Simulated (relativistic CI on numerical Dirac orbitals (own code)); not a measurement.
**Inner-shell lines of Ac⁷⁶⁺**

Calculated at this level of theory: Dirac-Coulomb-Breit CI, orbitals from a KLI potential per configuration, a model potential for QED, unscaled Slater integrals (own radial code, finite nucleus).

CI space (outside the closed core 1s2 2p6): 2s²3s²3p, 2s3s²3p², 2s3s²3p4p, 2s3s3p³, 2s3s3p²4p, 2s²3s3p². Levels of other configurations are missing.

The table holds the strongest lines. The upper levels have an inner-shell vacancy. Auger decay, open to those above the ionisation limit, is not computed, and radiative decays to configurations outside the model are missing too. Absolute energies can be off by a few tenths of a per cent, so close lines can change order. LS names give the leading component, which can be well under half, for lower levels too. Brackets number the levels in order of energy.

| E (eV) | Upper | Lower | A (s⁻¹) | gA (s⁻¹) |
| --- | --- | --- | --- | --- |
| 16062.3 | 2s3s3p³ ⁴P°5/2 [16] | 2s²3s3p² ²D5/2 [5] | 6.39e+14 | 3.83e+15 |
| 16083.7 | 2s3s3p³ ⁴D°7/2 [24] | 2s²3s3p² ⁴P5/2 [8] | 9.37e+14 | 7.50e+15 |
| 16085.3 | 2s3s²3p² ⁴P1/2 [11] | 2s²3s²3p ²P°1/2 [1] | 1.45e+15 | 2.90e+15 |
| 16087.0 | 2s3s²3p² ²D5/2 [14] | 2s²3s²3p ²P°3/2 [3] | 9.53e+14 | 5.72e+15 |
| 16088.7 | 2s3s3p³ ⁴P°5/2 [16] | 2s²3s3p² ⁴P3/2 [4] | 7.46e+14 | 4.47e+15 |
| 16089.2 | 2s3s3p³ ²P°3/2 [17] | 2s²3s3p² ²D5/2 [5] | 8.98e+14 | 3.59e+15 |
| 16103.0 | 2s3s3p³ ²D°5/2 [32] | 2s²3s3p² ²P3/2 [10] | 7.60e+14 | 4.56e+15 |
| 16964.6 | 2s3s3p³ ⁴D°7/2 [24] | 2s²3s3p² ²D5/2 [5] | 2.89e+14 | 2.31e+15 |
| 16968.8 | 2s3s3p³ ²P°3/2 [17] | 2s²3s3p² ⁴P1/2 [2] | 9.78e+14 | 3.91e+15 |
| 16979.9 | 2s3s²3p² ²P1/2 [13] | 2s²3s²3p ²P°1/2 [1] | 1.05e+15 | 2.09e+15 |
| 16991.4 | 2s3s²3p² ²D3/2 [15] | 2s²3s²3p ²P°1/2 [1] | 1.01e+15 | 4.04e+15 |
| 16991.7 | 2s3s3p³ ⁴S°3/2 [25] | 2s²3s3p² ⁴P3/2 [4] | 1.29e+15 | 5.15e+15 |
| 16992.7 | 2s3s3p³ ²D°5/2 [26] | 2s²3s3p² ²D5/2 [5] | 1.26e+15 | 7.55e+15 |
| 16998.0 | 2s3s²3p² ²P3/2 [21] | 2s²3s²3p ²P°3/2 [3] | 1.55e+15 | 6.18e+15 |
| 16998.7 | 2s3s3p³ ²P°1/2 [18] | 2s²3s3p² ⁴P1/2 [2] | 9.94e+14 | 1.99e+15 |
| 17014.4 | 2s3s3p³ ⁴P°3/2 [28] | 2s²3s3p² ²D5/2 [5] | 5.60e+14 | 2.24e+15 |
| 21007.3 | 2s3s3p²4p ⁴D°7/2 [59] | 2s²3s3p² ²D5/2 [5] | 3.45e+14 | 2.76e+15 |
| 21049.8 | 2s3s²3p4p ²D5/2 [53] | 2s²3s²3p ²P°3/2 [3] | 3.73e+14 | 2.24e+15 |
| 21383.4 | 2s3s3p²4p ⁴D°7/2 [86] | 2s²3s3p² ²D5/2 [5] | 2.61e+14 | 2.09e+15 |
| 21413.0 | 2s3s²3p4p ²D5/2 [74] | 2s²3s²3p ²P°3/2 [3] | 4.69e+14 | 2.81e+15 |

The calculation behind this took 0.21 s (wall time) on one thread (processor not recorded).
